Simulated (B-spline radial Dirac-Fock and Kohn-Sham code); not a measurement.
At⁷⁺: non-radiative channels of the 4f7/2 vacancy

System: the At⁷⁺ ion, configuration 1s2 2s2 2p6 3s2 3p6 3d10 4s2 4p6 4d10 4f14 5s2 5p6 5d10.

The computed values come from a B-spline atomic structure program: a relativistic independent-particle model: LDA orbitals of the hole state, radiative multipoles to third order, Auger rates from the Coulomb interaction with a continuum orbital, Dirac-Fock energies. Kinetic energies are configuration averages from the vacuum level; the two-hole energies are estimated from single-hole states.

```
transition  kinetic energy (eV)  width (meV)  share (%)
   N7-O4O4                 8.08         2.26        2.9
   N7-O4O5                12.14         34.1       43.6
   N7-O5O5                16.60         41.7       53.5
```

The listed channels hold 100 % of the non-radiative rate. Summed by principal shells, of 0.0781 eV in all: NOO 100.0 %.
